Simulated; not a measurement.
Relaxation of Se2Zn2 (start arrangement: butterfly, atoms in the order Zn-Se-Zn-Se). Method: PBE-D3(BJ)/def2-TZVP, restricted.

Input:
```yaml
crystal:
  periodic: [false, false, false]
  atoms:
    - { symbol: Zn, position_ang: [0.0, 1.1926, -0.5128] }
    - { symbol: Se, position_ang: [1.7889, 0.0, 0.5128] }
    - { symbol: Zn, position_ang: [0.0, -1.1926, -0.5128] }
    - { symbol: Se, position_ang: [-1.7889, 0.0, 0.5128] }
basis:
  gaussian: { orbitals: def2-TZVP }
hamiltonian:
  xc: pbe
  dispersion: d3bj
magnetization:
  spin_polarized: false
relax:
  f_tol: 0.004
  max_steps: 150
  escape_saddle: false
```

Output:

```
[...]
integrals: 0.19 GiB planned
1694 factors; their error is unknown
mean field: 0.96 GiB planned
mean field evaluation 1: about -227496.0155 eV, gradient 8.6e1 eV
mean field evaluation 2: about -227401.9731 eV, gradient 2.4e2 eV
mean field evaluation 4: about -227495.1925 eV, gradient 4.8e1 eV
mean field evaluation 8: about -227506.6143 eV, gradient 4.5e-1 eV
mean field evaluation 16: about -227506.5427 eV, gradient 2.6e-3 eV
mean field evaluation 32: about -227499.9638 eV, gradient 2.6e1 eV
mean field -227506.54265289 eV, -8360.7112330206 hartree, gradient 5.7e-5 eV, S^2 0.000000; 6 other end points of the search recorded, 0 dependent functions left out
the calculation of the forces begins
reference -227506.54268914 eV, -8360.7112343528 hartree; 64, 64 occupied and 128, 128 virtual orbitals, 1694 factors
relax step   1: F+E_penalty+E_count = -227506.72158860 eV  Δ(F+E_penalty+E_count) = +0.000e0 eV  max|allowed force component| = 1.198e0 eV/Å  Δτ_max = 0.0000 Å  (139 SCF iters, accepted)
these checks for a lower state are left out or cut short: starts, cluster_reference, orbital_swaps, neighbouring_geometries, increment
integrals: 0.19 GiB planned
1694 factors; their error is unknown
mean field: 0.95 GiB planned
mean field -227507.16487472 eV, -8360.7340992508 hartree, gradient 2.7e-5 eV, S^2 0.000000; 0 other end points of the search recorded, 0 dependent functions left out
the calculation of the forces begins
reference -227507.16491131 eV, -8360.7341005956 hartree; 64, 64 occupied and 128, 128 virtual orbitals, 1694 factors
relax step   2: F+E_penalty+E_count = -227507.33913888 eV  Δ(F+E_penalty+E_count) = -6.176e-1 eV  max|allowed force component| = 8.637e-1 eV/Å  Δτ_max = 0.1950 Å  (39 SCF iters, accepted)
these checks for a lower state are left out or cut short: starts, cluster_reference, orbital_swaps, neighbouring_geometries, increment
integrals: 0.19 GiB planned
1694 factors; their error is unknown
mean field: 0.94 GiB planned
mean field evaluation 64: about -227507.5906 eV, gradient 1.2e-3 eV
mean field -227507.59055711 eV, -8360.7497427904 hartree, gradient 8.1e-6 eV, S^2 0.000000; 0 other end points of the search recorded, 0 dependent functions left out
the calculation of the forces begins
reference -227507.59059413 eV, -8360.7497441509 hartree; 64, 64 occupied and 128, 128 virtual orbitals, 1694 factors
relax step   3: F+E_penalty+E_count = -227507.76158997 eV  Δ(F+E_penalty+E_count) = -4.225e-1 eV  max|allowed force component| = 5.499e-1 eV/Å  Δτ_max = 0.1945 Å  (40 SCF iters, accepted)
these checks for a lower state are left out or cut short: starts, cluster_reference, orbital_swaps, neighbouring_geometries, increment
integrals: 0.19 GiB planned
1694 factors; their error is unknown
mean field: 0.96 GiB planned
mean field -227507.74209925 eV, -8360.7553118610 hartree, gradient 2.2e-5 eV, S^2 0.000000; 0 other end points of the search recorded, 0 dependent functions left out
the calculation of the forces begins
reference -227507.74213592 eV, -8360.7553132087 hartree; 64, 64 occupied and 128, 128 virtual orbitals, 1694 factors
relax step   4: F+E_penalty+E_count = -227507.91616027 eV  Δ(F+E_penalty+E_count) = -1.546e-1 eV  max|allowed force component| = 1.126e0 eV/Å  Δτ_max = 0.2000 Å  (38 SCF iters, accepted)
these checks for a lower state are left out or cut short: starts, cluster_reference, orbital_swaps, neighbouring_geometries, increment
integrals: 0.19 GiB planned
1694 factors; their error is unknown
mean field: 0.95 GiB planned
mean field -227507.82115784 eV, -8360.7582172108 hartree, gradient 2.4e-5 eV, S^2 0.000000; 0 other end points of the search recorded, 0 dependent functions left out
the calculation of the forces begins
reference -227507.82119461 eV, -8360.7582185619 hartree; 64, 64 occupied and 128, 128 virtual orbitals, 1694 factors
relax step   5: F+E_penalty+E_count = -227507.99315754 eV  Δ(F+E_penalty+E_count) = -7.700e-2 eV  max|allowed force component| = 2.423e-1 eV/Å  Δτ_max = 0.0570 Å  (34 SCF iters, accepted)
these checks for a lower state are left out or cut short: starts, cluster_reference, orbital_swaps, neighbouring_geometries, increment
integrals: 0.19 GiB planned
1694 factors; their error is unknown
mean field: 0.95 GiB planned
mean field -227507.82807944 eV, -8360.7584715749 hartree, gradient 2.2e-5 eV, S^2 0.000000; 0 other end points of the search recorded, 0 dependent functions left out
the calculation of the forces begins
reference -227507.82811628 eV, -8360.7584729288 hartree; 64, 64 occupied and 128, 128 virtual orbitals, 1694 factors
relax step   6: F+E_penalty+E_count = -227507.99966381 eV  Δ(F+E_penalty+E_count) = -6.506e-3 eV  max|allowed force component| = 1.535e-2 eV/Å  Δτ_max = 0.0314 Å  (32 SCF iters, accepted)
these checks for a lower state are left out or cut short: starts, cluster_reference, orbital_swaps, neighbouring_geometries, increment
integrals: 0.19 GiB planned
1694 factors; their error is unknown
mean field: 0.95 GiB planned
mean field evaluation 96: about -227507.8283 eV, gradient 2.1e-5 eV
mean field -227507.82829146 eV, -8360.7584793665 hartree, gradient 1.5e-5 eV, S^2 0.000000; 0 other end points of the search recorded, 0 dependent functions left out
the calculation of the forces begins
reference -227507.82832830 eV, -8360.7584807204 hartree; 64, 64 occupied and 128, 128 virtual orbitals, 1694 factors
relax step   7: F+E_penalty+E_count = -227507.99989747 eV  Δ(F+E_penalty+E_count) = -2.337e-4 eV  max|allowed force component| = 3.290e-4 eV/Å  Δτ_max = 0.0074 Å  (33 SCF iters, accepted)
integrals: 0.19 GiB planned
1694 factors; their error is unknown
mean field: 0.95 GiB planned
mean field -227507.82829146 eV, -8360.7584793665 hartree, gradient 1.9e-5 eV, S^2 0.000000; 1 other end points of the search recorded, 0 dependent functions left out
the calculation of the forces begins
reference -227507.82832830 eV, -8360.7584807204 hartree; 64, 64 occupied and 128, 128 virtual orbitals, 1694 factors
Total energy: -227507.99993431 eV, -8360.7647871250 hartree
Atom 0 at    -0.000000     1.237480    -0.000024 Å, force     0.000000    -0.000000     0.000050 eV/Å
Atom 1 at     2.030280    -0.000000     0.000024 Å, force     0.000329    -0.000000    -0.000050 eV/Å
Atom 2 at    -0.000000    -1.237480    -0.000024 Å, force     0.000000     0.000000     0.000050 eV/Å
Atom 3 at    -2.030280    -0.000000     0.000024 Å, force    -0.000329    -0.000000    -0.000050 eV/Å
Dipole moment:     0.000000    -0.000000    -0.000026 e Å
```

Vibrations at the relaxed geometry, end of the output:

```
these checks for a lower state are left out or cut short: stability, starts, cluster_reference, orbital_swaps, neighbouring_geometries, increment
integrals: 0.19 GiB planned
1694 factors; their error is unknown
mean field: 0.95 GiB planned
mean field -227507.82828541 eV, -8360.7584791440 hartree, gradient 1.9e-6 eV, S^2 0.000000; 0 other end points of the search recorded, 0 dependent functions left out
the calculation of the forces begins
reference -227507.82832225 eV, -8360.7584804979 hartree; 64, 64 occupied and 128, 128 virtual orbitals, 1694 factors
Total energy: -227507.99993431 eV, -8360.7647871250 hartree
Atom 0 at     0.000000     1.237480    -0.000024 Å, force    -0.000000    -0.000000     0.000050 eV/Å
Atom 1 at     2.030280     0.000000     0.000024 Å, force     0.000329     0.000000    -0.000050 eV/Å
Atom 2 at     0.000000    -1.237480    -0.000024 Å, force    -0.000000     0.000000     0.000050 eV/Å
Atom 3 at    -2.030280     0.000000     0.000024 Å, force    -0.000329    -0.000000    -0.000050 eV/Å
Dipole moment:     0.000000    -0.000000    -0.000026 e Å
Vibrations: 89.08 172.72 178.99 206.76 266.85 303.36 cm⁻¹, zero-point energy 0.075492 eV
```

Outcome: the network of the start is kept, and the end is planar, 5 bonds (2 Se with 2 neighbours, 2 Zn with 3 neighbours); minimum. The multiplicity was held at 1; other spin states were not compared, and one may lie lower. Bonds are judged by distance (1.2 times the sum of covalent radii, 1.32 for bridging hydrogen, 1.5 where pieces are held stiffly; atoms across a flat four-ring of two O, N, S or halogen bridges, and doubly bridged s-block atoms, are not joined).
